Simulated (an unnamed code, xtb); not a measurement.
One start relaxed at several levels (xtb for GFN2-xTB, else the unnamed code in def2-TZVP with def2 ECPs; the unnamed code runs restricted): WF2Cl4, start shape: pentagonal pyramidal, Cl at the apex.

```xyz
7

W      0.0521    -0.1233    -0.0927
Cl     0.8434     1.5541     1.6729
Cl    -0.1919     1.5087    -2.0508
Cl    -2.3894     0.6352    -0.2359
Cl    -1.3651    -1.6092     1.4372
F      1.2246    -1.7820     0.5288
F      1.8262    -0.1834    -1.2595
```
Charge 0, spin multiplicity 1.

The start has about Cs symmetry, which a relaxation tends to keep; saddle points are then followed down their imaginary modes, and whether a run stops on one can hang on numerical noise. Bonds are judged by distance (1.2 times the sum of covalent radii, 1.32 for bridging hydrogen, 1.5 where pieces are held stiffly; atoms across a flat four-ring of two O, N, S or halogen bridges, and doubly bridged s-block atoms, are not joined).

```
level           first stationary point  lowering from it (kcal/mol)                                  final structure  point group  Cl–W bonds (Å)  F–W bonds (Å)  lowest mode (cm⁻¹)  rough cost (core-s, shared machine)
--------  ----------------------------  ---------------------------  -----------------------------------------------  -----------  --------------  -------------  ------------------  -----------------------------------
GFN2-xTB                       minimum                          0.0  same bonds, octahedral, trans Cl/Cl, Cl/F, Cl/F          C2v  2.222 to 2.287          1.870                  79                                    -
PBE       first-order saddle, 74i cm⁻¹                         16.4  same bonds, octahedral, trans Cl/Cl, Cl/F, Cl/F          C2v  2.293 to 2.304          1.878                  95                                 1000
PBE0                           minimum                          0.0  same bonds, octahedral, trans Cl/Cl, Cl/F, Cl/F          C2v             ___            ___                  94                                  800
```

Task: Estimate the withheld PBE0 entries.

Result: 
- PBE0, Cl–W bonds (Å): 2.270 to 2.281
- PBE0, F–W bonds (Å): 1.852

Spin–orbit coupling is left out, which matters for heavy atoms.
GFN2-xTB: Another start of this set ends 6.28 kcal/mol lower at this level (octahedral, trans Cl/Cl, Cl/Cl, F/F; that end against this one: Cl–W 2.28 against 2.22/2.29 Å; F–W 1.83 against 1.87 Å; sorted bond angles differing by up to 96°; D4h).
PBE: Another start of this set ends 1.12 kcal/mol lower at this level (octahedral, trans Cl/Cl, Cl/Cl, F/F; that end against this one: sorted bond angles differing by up to 92°; D4h).
PBE0: Another start of this set ends 1.30 kcal/mol lower at this level (octahedral, trans Cl/Cl, Cl/Cl, F/F; that end against this one: sorted bond angles differing by up to 93°; D4h).
